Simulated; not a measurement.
The aim was a calculation of H₁₂O₆Ti, charge +3, doublet, geometry from GFN2-xTB (such geometries of metal compounds can be far from the true shape) with CAM-B3LYP/STO-3G.

The program was given this input:
Input:
```yaml
crystal:
  periodic: [false, false, false]
  atoms:
    - {symbol: Ti, position_ang: [0.00000000, -0.00000000, 0.00000000]}
    - {symbol: O, position_ang: [-0.62795870, 1.69434690, -0.91677950]}
    - {symbol: H, position_ang: [-1.52378457, 2.08531234, -0.97029631]}
    - {symbol: H, position_ang: [-0.07297740, 2.32338839, -1.42299588]}
    - {symbol: O, position_ang: [1.55687199, 1.05393829, 0.75564005]}
    - {symbol: H, position_ang: [1.51375231, 1.93929188, 1.17306331]}
    - {symbol: H, position_ang: [2.50792783, 0.82637641, 0.79957606]}
    - {symbol: O, position_ang: [1.04511822, -0.45152455, -1.67615085]}
    - {symbol: H, position_ang: [1.96574695, -0.76859606, -1.77680075]}
    - {symbol: H, position_ang: [0.72000546, -0.39573026, -2.59872397]}
    - {symbol: O, position_ang: [-1.04511822, 0.45152455, 1.67615085]}
    - {symbol: H, position_ang: [-1.96574695, 0.76859606, 1.77680075]}
    - {symbol: H, position_ang: [-0.72000546, 0.39573026, 2.59872397]}
    - {symbol: O, position_ang: [-1.55687199, -1.05393829, -0.75564005]}
    - {symbol: H, position_ang: [-1.51375231, -1.93929188, -1.17306331]}
    - {symbol: H, position_ang: [-2.50792783, -0.82637641, -0.79957606]}
    - {symbol: O, position_ang: [0.62795870, -1.69434690, 0.91677950]}
    - {symbol: H, position_ang: [0.07297740, -2.32338839, 1.42299588]}
    - {symbol: H, position_ang: [1.52378457, -2.08531234, 0.97029631]}
basis:
  gaussian:
    orbitals: STO-3G
hamiltonian:
  xc: cam_b3lyp
total_charge: 3
```

It wrote (shortened):

```
Functional definition: CAM-B3LYP
865 factors; integrals over basis functions are off by at most 6.0e-5 eV
295 factors; integrals over basis functions are off by at most 1.3e-6 eV
mean field evaluation 1: about -35150.5762 eV, gradient 5.8e1 eV
mean field evaluation 2: about -35150.4976 eV, gradient 5.8e1 eV
mean field evaluation 4: about -35160.4734 eV, gradient 2.3e0 eV
mean field evaluation 8: about -35160.4897 eV, gradient 5.8e-3 eV
mean field evaluation 16: about -34948.9932 eV, gradient 1.2e2 eV
mean field -35160.48967928 eV, -1292.1241630775 hartree, gradient 7.8e-6 eV, S^2 0.750000; 2 other end points of the search recorded, 0 dependent functions left out
reference -35160.48982891 eV, -1292.1241685764 hartree; 40, 39 occupied and 20, 21 virtual orbitals, 865 factors
Total energy: -35160.48982891 eV, -1292.1241685764 hartree
```

**Question.** What went wrong, and how is it mended?

**Answer.** The magnetization block was left out for an open shell. The run ends without an error, but with the result of another method (restricted open-shell): -1292.12417 Eh against -1292.12443 Eh for the correct input (0.161 kcal/mol). Mend: spin_polarized with the unpaired electrons.
```diff
 total_charge: 3
+magnetization: {spin_polarized: true, initial_magnetization: 1}
```
